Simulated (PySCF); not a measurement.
C2H6OZn, charge +1, doublet, at a GFN2-xTB geometry (such geometries of metal compounds can be far from the true shape) (a state made from the parent by changing its charge; the spin is typed, not shown lowest).

Input for PySCF:
```python
from pyscf import gto, scf, dft

mol = gto.M(
    atom='''
Zn    0.66052758    0.07892966    0.31364256
C    -0.27977330   -0.97357347   -1.30584936
C    -1.66382522   -0.50934891   -1.22052085
H    -0.10309820   -2.01378381   -1.02993822
H     0.29217277   -0.62914423   -2.16804742
H    -1.78668687    0.55569570   -1.43614479
H    -2.17131394   -0.80146609   -0.29628646
H    -2.22781889   -1.02548261   -2.02047879
O    -0.27939928    1.10498785    1.32849314
H     0.07770294    1.60392264    2.07189514
''',
    basis='def2-sv(p)',
    charge=1,
    spin=1,
    verbose=4,
)

mf = dft.UKS(mol)
mf.xc = 'pbe'
mf.kernel()
mf.analyze()
```

Problem. Predict the <S^2> from PBE/def2-SV(P) (PySCF).

Solution. 0.754

Problem. What number of basis functions does PBE/def2-SV(P) give?

Solution. 78

Problem. What HOMO energy does PBE/def2-SV(P) give?

Solution. -11.74 eV

Problem. Estimate the nuclear repulsion energy that PBE/def2-SV(P) returns for this input.

Solution. 249.6627 Eh

These values belong to the state on which the SCF converged, which isn't shown to be the lowest.

Problem. Roughly what does it cost on one core?

Solution. about 12 core-seconds (a rough figure).
